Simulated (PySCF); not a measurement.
An element was calculated at PBE (PySCF 2.14, ECP, a triple-zeta basis, no spin-orbit coupling), in the ground configurations that NIST lists.

- first ionisation energy: 11.621 eV
- second ionisation energy: 19.829 eV
- third ionisation energy: 28.665 eV
- polarisability of the atom: 35.7 bohr³

Q: Which element is it?

A: Radon (Rn, Z = 86), in aug-cc-pVTZ-PP with one added diffuse shell each of d, f type with ECP60MDF. NIST lists 10.748, 18.99 ± 0.06, 29.4 ± 1 eV for these ionisation energies.
